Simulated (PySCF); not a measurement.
AsFH4O2Si. Atoms are numbered in the order given.

```xyz
9

O     -0.9421    -1.0567     1.5630
Si    -0.8140    -0.2067     0.1618
O     -1.8318     1.0915     0.2764
F     -1.3151    -1.1076    -1.0990
As     1.3880     0.3777    -0.2895
H     -1.8268    -1.1326     1.9392
H     -2.0456     1.5690    -0.5317
H      1.6364     0.7373     1.1636
H      1.8556    -1.0540    -0.1050
```
Charge 0, spin multiplicity 1.

Geometry optimised at ωB97X-D3(BJ)/def2-SVP. One conformer was computed; it need not be the lowest.

All values below come from PBE/def2-TZVP (PySCF).

ESP charges are fitted to the potential on shells at 1.4 to 2.0 van der Waals radii. Atomic charges (e):

```json
[
 {"atom": "O1", "meta-Löwdin": "-0.72", "Löwdin": "-0.08", "ESP fit": "-0.70", "IAO": "-0.77"},
 {"atom": "Si2", "meta-Löwdin": "1.33", "Löwdin": "-0.39", "ESP fit": "0.84", "IAO": "1.43"},
 {"atom": "O3", "meta-Löwdin": "-0.73", "Löwdin": "-0.09", "ESP fit": "-0.66", "IAO": "-0.78"},
 {"atom": "F4", "meta-Löwdin": "-0.49", "Löwdin": "0.01", "ESP fit": "-0.31", "IAO": "-0.53"},
 {"atom": "As5", "meta-Löwdin": "-0.15", "Löwdin": "0.18", "ESP fit": "-0.22", "IAO": "-0.11"},
 {"atom": "H6", "meta-Löwdin": "0.35", "Löwdin": "0.18", "ESP fit": "0.47", "IAO": "0.37"},
 {"atom": "H7", "meta-Löwdin": "0.36", "Löwdin": "0.18", "ESP fit": "0.42", "IAO": "0.38"},
 {"atom": "H8", "meta-Löwdin": "0.03", "Löwdin": "0.01", "ESP fit": "0.08", "IAO": "0.01"},
 {"atom": "H9", "meta-Löwdin": "0.03", "Löwdin": "0.01", "ESP fit": "0.08", "IAO": "0.01"}
]
```

Problem. Give the Mayer and Wiberg (Löwdin basis) orders of the bonds. (An estimate is asked for; the answer gives what the named calculation found.)

Solution. 
```tsv
bond	Mayer	Wiberg
O1–Si2	1.27	1.72
Si2–O3	1.23	1.69
Si2–F4	1.12	1.69
Si2–As5	1.06	1.34
O1–H6	0.87	1.01
O3–H7	0.88	1.02
As5–H8	0.94	0.97
As5–H9	0.94	0.96
```
